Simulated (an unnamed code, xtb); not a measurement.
Breaking the Se4–H5 bond in H3InSe (SMILES [SeH][InH2]) (multiplicity 1 held, fragments rigid). Energies count from the point at 1.472 Å.
Geometry at that point (charge 0, multiplicity 1):
```xyz
5

In     0.22340     0.01840    -0.98952
H     -1.02239    -0.56246    -2.02010
H      1.78076     0.62095    -1.39332
Se    -0.37151    -0.04334     1.47105
H      0.92644     0.51361     1.88448
```

| level | energy at R = 4.709 Å (kJ/mol) | cost |
|---|---|---|
| GFN2-xTB | 347.8 | - |
| R-HF/def2-SVP | 723.7 | - |
| U-HF/def2-SVP | 242.1 | - |
| R-MP2/def2-SVP | 402.8 | - |
| U-MP2/def2-SVP | 323.5 | - |
| R-SCS-MP2/def2-SVP | 343.6 | - |
| U-SCS-MP2/def2-SVP | 327.0 | - |
| R-CCSD/def2-SVP | 375.1 | - |
| U-CCSD/def2-SVP | 326.6 | - |
| R-CCSD(T)/def2-SVP | 292.7 | - |
| U-CCSD(T)/def2-SVP | 329.5 | - |
| R-CCSDT/def2-SVP | 331.5 | - |
| R-CCSDT(Q)/def2-SVP | 327.3 | - |
| CASSCF(4,3)/def2-SVP | 296.8 | - |
| SC-NEVPT2 on CASSCF(4,3)/def2-SVP | 319.1 | ×1 |
| FIC-NEVPT4(SD) on CASSCF(4,3)/def2-SVP | 327.3 | ×1 |
| FIC-MRCISD on CASSCF(4,3)/def2-SVP | 326.0 | - |
| FIC-MRCISD+Q on CASSCF(4,3)/def2-SVP | 328.7 | ×1 |

The rows run from 242.1 (U-HF/def2-SVP) to 723.7 kJ/mol (R-HF/def2-SVP). In def2-SVP the value moves R-HF 723.7, R-MP2 402.8, R-CCSD 375.1, R-CCSD(T) 292.7, a shift of -431.0 from R-HF to R-CCSD(T). At this length R-CCSD ends too high and R-CCSD(T) too low (FIC-MRCISD+Q gives 328.7, R-CCSDT(Q) 327.3), which is a failure of these methods on a closed-shell reference as the bond breaks and not the bond's true energy.

Restricted levels (R-, RO-) in cc, def2 and unpolarised 6-31G sets keep to the state of the molecule at rest. U- levels take the lowest unrestricted solution at each point, which mixes spins at long bonds. Active spaces are followed from a long bond inwards. Curves can end on different states.

Frozen-core correlation. Filled d and f shells under p-block atoms count as core.

Doubts at one or more of the structures used: a restricted determinant that unrestricted orbitals would lower (R-HF/def2-SVP, R-MP2/def2-SVP, R-SCS-MP2/def2-SVP, R-CCSD/def2-SVP, R-CCSD(T)/def2-SVP, R-CCSDT/def2-SVP, R-CCSDT(Q)/def2-SVP); a spin-contaminated determinant (U-HF/def2-SVP, U-MP2/def2-SVP, U-SCS-MP2/def2-SVP, U-CCSD/def2-SVP, U-CCSD(T)/def2-SVP); other coupled-cluster roots lie near (R-CCSD/def2-SVP, R-CCSD(T)/def2-SVP, R-CCSDT/def2-SVP, R-CCSDT(Q)/def2-SVP); active orbitals that take no part (CASSCF(4,3)/def2-SVP, SC-NEVPT2 on CASSCF(4,3)/def2-SVP, FIC-NEVPT4(SD) on CASSCF(4,3)/def2-SVP, FIC-MRCISD on CASSCF(4,3)/def2-SVP, FIC-MRCISD+Q on CASSCF(4,3)/def2-SVP).

Programs: the unnamed code with Gaussian orbitals; xtb for the GFN methods. Values without a source in brackets are computed. In def2 rows elements past Kr take small-core potentials, without spin–orbit coupling. The GFN methods have no spin term and hold the electronic entropy of 300 K.

Costs are rough ratios of core time to FIC-MRCISD+Q on CASSCF(4,3)/def2-SVP (about 5 s over the structures, on one shared machine); a dash marks a level with no comparable run of its own.
